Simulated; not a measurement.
Computed with an electronic-structure code on PBE0-D4/def2-TZVP structures; ΔE is electronic, products minus reactants. CCSD(T)/CBS adds triple-zeta CCSD(T) − MP2 to the extrapolated MP2 energy (def2 sets, frozen cores). This one scheme is used for every species, atoms too. For atomizations the MP2-based limit and the directly extrapolated one differ by several kJ/mol either way, and by 10 to 25 for some Ge, Se and Sn compounds, so smaller differences from it don't rank the levels. DFT in def2-TZVPP. B3LYP here is the variant with VWN-RPA as its local correlation; programs differ in this. HSE06 is defined as in plane-wave codes. Open shells (•) are unrestricted, without spin–orbit coupling. Spin–orbit coupling would lower the free atoms: a little for C, S, Si. Each species was taken in one conformer, which may not be the lowest.

Reaction (atomization): `NC(=S)[SiH2][SiH3]` → C• + 7 H• + N• + S• + 2 Si•

```csv
level,ΔE (eV),difference from CCSD(T)/CBS
LDA (SPW92),46.48,5.85
PBE-D4,41.36,0.73
revPBE-D4,40.52,-0.11
BLYP-D4,40.73,0.10
r2SCAN-D4,40.77,0.14
B97M-V,40.98,0.35
PBE0-D4,40.65,0.02
B3LYP-D4,40.79,0.16
r2SCANh-D4,40.50,-0.13
HSE06-D4,40.68,0.05
BHLYP-D4,39.67,-0.96
CAM-B3LYP-D4,40.77,0.14
ωB97X-V,41.01,0.38
B2PLYP,40.09,-0.54
PBE-QIDH,40.18,-0.45
PBE,41.02,0.39
revPBE,39.60,-1.03
BLYP,40.01,-0.62
r2SCAN,40.69,0.06
PBE0,40.36,-0.27
r2SCANh,40.41,-0.22
r2SCAN0,40.02,-0.61
HSE06,40.41,-0.22
BHLYP,39.22,-1.41
CAM-B3LYP,40.47,-0.16
LC-ωPBE,40.13,-0.50
HF/def2-SVP,28.54,-12.09
MP2/def2-SVP,37.79,-2.84
CCSD/def2-SVP,37.17,-3.46
CCSD(T)/def2-SVP,37.71,-2.92
HF/def2-TZVPP,28.66,-11.97
MP2/def2-TZVPP,39.61,-1.02
SCS-MP2/def2-TZVPP,39.77,-0.86
CCSD/def2-TZVPP,38.65,-1.98
CCSD(T)/def2-TZVPP,39.35,-1.28
HF/def2-QZVPP,28.73,-11.90
MP2/def2-QZVPP,40.37,-0.26
HF/CBS(def2),28.74,-11.89
MP2/CBS(def2),40.89,0.26
CCSD/CBS(def2),39.93,-0.70
CCSD(T)/CBS,40.63,0
```

Largest T1 diagnostic among the species: 0.017.

At CCSD(T), def2-SVP lies −2.93 eV from the extrapolated value and def2-TZVPP −1.28 eV: correlation converges slowly with the basis, and small sets miss more of it in the bonded molecule than in its fragments. From r2SCAN to r2SCAN0 (25 % exact exchange), in def2-TZVPP and without D4, ΔE moves by −0.67 eV: exact exchange takes away binding that semilocal exchange gives to molecules.

Wall times of runs on species here (12 atoms): BLYP-D4/def2-TZVPP single point, 3 s; LC-wPBE/def2-TZVPP single point, 3.8 s; CAM-B3LYP-D4/def2-TZVPP single point, 5.5 s; r2SCANh-D4/def2-TZVPP single point, 8 s; MP2/def2-QZVPP single point, 32 s; CCSD(T)/def2-TZVPP single point, 3.8 min. They ran on 4 threads of Arm Neoverse V1. The hosts were shared with other jobs. The program was a development build.
